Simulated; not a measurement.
Reactions of `CC(C)=C(C)C`.

Gas-phase electronic energies from the program, PBE0-D4/def2-TZVP geometries. CCSD(T)/CBS adds triple-zeta CCSD(T) − MP2 to the extrapolated MP2 energy (def2 sets, frozen cores). This one scheme is used for every species. Double bonds are as drawn, so ΔE can hold a change between cis and trans. Functionals use def2-TZVPP. One conformer a species, not always the lowest.

```tsv
reaction	r2SCAN-D4 (kcal/mol)	HF/CBS(def2) (kcal/mol)	MP2/CBS(def2) (kcal/mol)	CCSD(T)/CBS(def2) (kcal/mol)
`CC(C)=C(C)C` → `C/C=C/CCC`	-0.3	-5.9	-0.3	-1.2
`CC(C)=C(C)C` → `C=CCC(C)C`	2.1	-2.7	0.9	0.1
`CC(C)=C(C)C` → `C/C=C\CCC`	0.8	-4.1	0.5	-0.3
`CC(C)=C(C)C` → `C=CC(C)(C)C`	0.2	-2.9	-2.0	-2.2
`CC(C)=C(C)C` + `O[Si]S` → `CS[Si]O` + `CC=C(C)C`	-3.3	-5.6	-2.9	-2.8
```

Largest T1 diagnostic: 0.015, for `O[Si]S`.

Wall times of runs on species here: PBE0-D4/def2-TZVP vibrational analysis (2 runs), 64 s to 3.7 min each. They ran on 2 to 4 threads of Arm Neoverse V1 (where recorded). Some shared hosts; development build.
